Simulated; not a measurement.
```yaml
crystal:
  periodic: [false, false, false]
  atoms:
    - {symbol: Al, position_ang: [-0.172266, 0.049075, 0.023669]}
    - {symbol: C, position_ang: [-0.511347, 1.958271, 0.200283]}
    - {symbol: C, position_ang: [-1.490264, -1.383179, 0.077410]}
    - {symbol: H, position_ang: [1.074032, -0.274308, -1.195124]}
    - {symbol: B, position_ang: [1.914607, -0.549843, -0.265635]}
    - {symbol: H, position_ang: [1.318483, -0.416681, 0.862763]}
    - {symbol: H, position_ang: [0.407078, 2.561265, 0.111068]}
    - {symbol: H, position_ang: [-1.219576, 2.316793, -0.567699]}
    - {symbol: H, position_ang: [-0.970104, 2.197354, 1.176297]}
    - {symbol: H, position_ang: [-2.235602, -1.275394, -0.730216]}
    - {symbol: H, position_ang: [-1.035035, -2.381470, -0.025578]}
    - {symbol: H, position_ang: [-2.059673, -1.374498, 1.023362]}
    - {symbol: H, position_ang: [2.198671, -1.718810, -0.380220]}
    - {symbol: H, position_ang: [2.780998, 0.291425, -0.310380]}
basis:
  gaussian: {orbitals: aug-cc-pVDZ, final_grid: {core_spheres: 1, valence_spheres: 1, degree: 3}}
hamiltonian: {xc: {name: r2SCAN}}
scf: {omitted_lower_state_checks: [starts]}
```

```sh
$ dft run in.yaml --threads 4 --pin off --events-out ev --progress --plain --max-ram 3916MiB
```

Shortened log:

```
Functional definition: r2SCAN
1649 factors; their error is unknown
mean field evaluation 1: about -9489.3869 eV, gradient 8.6e1 eV
mean field evaluation 2: about -9479.4701 eV, gradient 9.7e1 eV
mean field evaluation 4: about -9508.2842 eV, gradient 5.4e0 eV
mean field evaluation 8: about -9465.9807 eV, gradient 2.2e1 eV
mean field evaluation 16: about -9468.2552 eV, gradient 5.4e-1 eV
mean field evaluation 32: about -9468.2608 eV, gradient 2.6e-3 eV
a density is far from that of the atoms, so the factors are made again for it
1840 factors; integrals over basis functions are off by at most 9.3e-4 eV
mean field -9468.26070061 eV, -347.9521629298 hartree, gradient 1.8e-5 eV, S^2 0.000000; 0 other end points of the search recorded, 0 dependent functions left out
reference -9468.26071022 eV, -347.9521632830 hartree; 20, 20 occupied and 166, 166 virtual orbitals, 1840 factors
Total energy: -9468.26071022 eV, -347.9521632830 hartree
Checks for a lower state left out: starts
```

In this input the integration grid is far too coarse. Self-consistency was reached. The result belongs to that input, not to the species as meant.

Timing: the calculation behind this (14 atoms in its input) took 9 s (wall time) on 4 threads of Arm Neoverse V2. The host was shared with other jobs. The program was a development build.
